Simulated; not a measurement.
Md87+, configuration [Ne] 3s2 3p2. All-electron calculation, scalar-relativistic Kohn-Sham, PBEsol, spin-unpolarised, spherical densities, finite nucleus; Fermi nuclear charge, rms radius 5.89 fm (estimated from 0.836 A^(1/3) + 0.57 fm). Program: a radial shooting solver on a logarithmic mesh with Libxc functionals.

Radial electron density D(r) = 4 pi r^2 rho(r):

r (bohr)  D(r) (e/bohr)
0.001115          41.37
0.001406          53.42
0.001773          67.86
0.002218          83.83
0.002797          101.8
0.003528          119.7
0.004449          135.4
0.00561           146.1
0.007019          149.2
0.008852          144.0
0.01116           132.7
0.01408           122.3
0.01775           122.3
0.02239           138.2
0.02801           162.5
0.03533           176.9
0.04455           160.0
0.05618           114.3
0.07085           69.91
0.08936           51.29
0.1118            47.02
0.141             33.84
0.1778            14.39
0.2242            3.140
0.2828           0.3062
0.3566          0.01116
0.4461        0.0001444

D(r) has 2 maxima, at r = 0.00685, 0.0356 bohr, and minima at 0.0159 bohr, inside which lie 1.89 electrons.

The calculation behind this took 0.07 s on one thread (processor not recorded).
